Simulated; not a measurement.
# A series of barriers

1,2-elimination: in every member these bonds form or tighten: H–N; these break or loosen: B–N, C–H. Only the spectator groups change.

Gas-phase electronic energies, without zero-point energy, by CCSD(T) at an estimated basis limit (MP2 extrapolated from triple and quadruple zeta, plus CCSD(T) − MP2 in triple zeta); the program, def2-TZVPP and QZVPP, frozen cores, on PBE0-D4/def2-TZVP structures. Extrapolation: Hartree–Fock as exp(−7.88 √X), correlation as X^−2.97. All energies, in kcal/mol, count from the reactant; the end structure is reached by relaxing down from the saddle. Brackets give SMILES, or, where every atom is bracketed, only which atoms are joined. Steps whose reference was doubtful or whose search ended elsewhere are left out.

| reactants | products | saddle | end structure | saddle by PBE-D4/TZ |
| --- | --- | --- | --- | --- |
| CH₅BClN ([CH3][B]([NH2])[Cl]) | CH₂BCl ([CH2][B][Cl]) + NH₃, still joined by a dative B–N bond | 80.84 | 49.51 | 72.87 |
| CH₆BN ([CH3][BH][NH2]) | CH₃B ([BH][CH2]) + NH₃, still joined by a dative B–N bond | 78.30 | 47.56 | 71.02 |
| C₂H₈BN ([CH3][B]([CH3])[NH2]) | C₂H₅B ([CH2][B][CH3]) + NH₃, still joined by a dative B–N bond | ? | 49.42 | 70.56 |
| C₂H₈BN ([CH3][BH][NH][CH3]) | CH₅N ([CH3][NH2]) + CH₃B ([BH][CH2]), still joined by a dative B–N bond | 77.10 | 43.85 | 70.24 |

Problem. What is the height of the saddle for C₂H₈BN ([CH3][B]([CH3])[NH2])? (To be estimated.)

Solution. Computed: 78.07 kcal/mol relative to the reactant, between the members at 77.10 and 78.30.

Problem. How do the PBE-D4 saddles lie against the coupled-cluster estimate?

Solution. All lower, by 6.87 to 7.96 kcal/mol.

T1 diagnostic: at most 0.012.

For scale, one of the runs: CCSD(T)/def2-TZVPP, 236 basis functions, launched by `dft run in.yaml --threads 4 --pin off --events-out ev --progress --plain --max-ram 9574MiB`. Time: 98 s of wall clock on 4 CPU threads of an Intel Xeon; the host was shared. Peak host memory: 4.5 GiB.
